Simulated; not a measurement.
Values are calculated unless marked as measured or tabulated.
Species: As3+. Configuration: [Ar] 3d8 4s2 4d2 (not the ground configuration).

Code: a radial shooting solver on a logarithmic mesh with Libxc functionals. Model: Dirac Kohn-Sham, PBEsol, spin-unpolarised, spherical densities, finite nucleus; open shells are shared between the two j in proportion to 2j + 1; Fermi nuclear charge, rms radius 4.0968 fm.

Energy parts (hartree):
part                       energy
total                 -2252.19781
kinetic                2303.16846
electron-nucleus      -5369.67187
Hartree                 893.87531
exchange-correlation    -79.56970

Orbitals (lengths in bohr, moments of r in powers of bohr; <r^-3> diverges for s and p1/2):
| orbital | occ. | eigenvalue (hartree) | <r^-3> | <r^2> | <r> | <1/r> | small-component weight |
|---|---|---|---|---|---|---|---|
| 1s1/2 | 2 | -432.8355 | - | 0.002789 | 0.04552 | 33.45 | 1.43e-02 |
| 2s1/2 | 2 | -57.26010 | - | 0.04846 | 0.2026 | 7.412 | 2.78e-03 |
| 2p1/2 | 2 | -51.45589 | - | 0.03748 | 0.1747 | 7.377 | 2.77e-03 |
| 2p3/2 | 4 | -50.11417 | 1063 | 0.03895 | 0.1784 | 7.163 | 2.71e-03 |
| 3s1/2 | 2 | -9.41218 | - | 0.3978 | 0.5883 | 2.437 | 6.73e-04 |
| 3p1/2 | 2 | -7.45163 | - | 0.4141 | 0.5949 | 2.325 | 6.27e-04 |
| 3p3/2 | 4 | -7.25717 | 155.5 | 0.4274 | 0.6045 | 2.275 | 6.12e-04 |
| 3d3/2 | 3.2 | -3.89280 | 19.45 | 0.4735 | 0.6208 | 2.031 | 5.05e-04 |
| 3d5/2 | 4.8 | -3.86234 | 18.90 | 0.4786 | 0.6243 | 2.019 | 5.01e-04 |
| 4s1/2 | 2 | -2.03736 | - | 2.857 | 1.591 | 0.8428 | 1.32e-04 |
| 4p1/2 | 0 | -1.55951 | - | 3.574 | 1.774 | 0.7468 | 1.08e-04 |
| 4p3/2 | 0 | -1.53534 | 19.45 | 3.664 | 1.796 | 0.7356 | 1.06e-04 |
| 4d3/2 | 0.8 | -0.86303 | 1.654 | 6.533 | 2.385 | 0.5448 | 6.43e-05 |
| 4d5/2 | 1.2 | -0.86048 | 1.616 | 6.571 | 2.393 | 0.5431 | 6.41e-05 |
| 4f5/2 | 0 | -0.40724 | 0.04938 | 17.46 | 3.909 | 0.2989 | 1.93e-05 |
| 4f7/2 | 0 | -0.40721 | 0.04933 | 17.47 | 3.910 | 0.2989 | 1.93e-05 |
| 5s1/2 | 0 | -0.74693 | - | 13.58 | 3.483 | 0.3836 | 4.17e-05 |

The highest occupied level is 4d5/2 at -23.415 eV. The configuration is held as typed, so some empty levels lie below it. Summed over all electrons, <r^2> = 26.30 bohr^2, which gives a Langevin (diamagnetic) susceptibility term of -20.8 x 10^-6 cm^3/mol. The electron density at the nucleus is 3.554e+04 e/bohr^3. The density falls to 0.001 e/bohr^3 at r = 3.92 bohr.

The calculation behind this took 0.11 s of wall time on one thread (processor not recorded).
